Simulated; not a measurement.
Coulomb parameter of the 5f shell of neutral einsteinium in the model configuration [Rn] 5f9 7s2 7p2, as a second difference U = [E(n + 0.5) + E(n - 0.5) - 2 E(n)] / (0.5)^2 with all orbitals relaxed. "Bare": the charge of the atom changes with n. "Screened": the 7p shell takes up the change at fixed total charge, which measures U(5f,5f) + U(7p,7p) - 2 U(5f,7p). Method: Dirac Kohn-Sham, PBE, spin-unpolarised, spherical densities, finite nucleus; open shells are shared between the two j in proportion to 2j + 1; Fermi nuclear charge, rms radius 5.85 fm (estimated from 0.836 A^(1/3) + 0.57 fm); computed with a radial shooting solver on a logarithmic mesh with Libxc functionals.

case,configuration,E - E(n) (eV)
start,[Rn] 5f9 7s2 7p2,0.000
bare +0.5,[Rn] 5f9.5 7s2 7p2,-7.890
bare -0.5,[Rn] 5f8.5 7s2 7p2,11.041
screened +0.5,[Rn] 5f9.5 7s2 7p1.5,-7.114
screened -0.5,[Rn] 5f8.5 7s2 7p2.5,8.779

U(bare) = 12.607 eV, U(screened by 7p) = 6.657 eV, against the Slater integral F0(5f,5f) = 22.948 eV with frozen orbitals. The step up makes a negative ion, whose loosely bound charge lowers the bare value.

Timing: 5 timed runs behind this needed 0.26 to 0.28 s of wall time each (median 0.27 s), on one thread (processor not recorded).
